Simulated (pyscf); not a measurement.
PySCF, gas phase, ωB97X-D3(BJ)/def2-SVP geometries.

SMILES: FC(F)(F)O[Si](F)(F)F
```xyz
9

F      0.8674     1.0836    -1.5954
C      0.1866     1.7821    -0.6749
F      0.7509     2.9702    -0.5411
F     -1.0549     1.9447    -1.1216
O      0.1928     1.1403     0.5145
Si     0.2462    -0.4844     0.7926
F     -0.7275    -1.2479    -0.2085
F      1.7233    -1.0461     0.6126
F     -0.2222    -0.7052     2.2942
```

### Question
What is the homolytic dissociation enthalpy (298 K, ωB97M-D3(BJ)/def2-TZVP) of the O–Si bond of `[F][C]([F])([F])[O][Si]([F])([F])[F]`, to •O–C(F)(F)–F + F–Si•(F)–F?

### Answer
O–Si to •O–C(F)(F)–F + F–Si•(F)–F: 133.7 kcal/mol. The 7 functionals that were run give +122.9 (PBE) to +135.7 kcal/mol (M06-2X). Other isomers of •O–C(F)(F)–F were not searched in full and may lie lower.
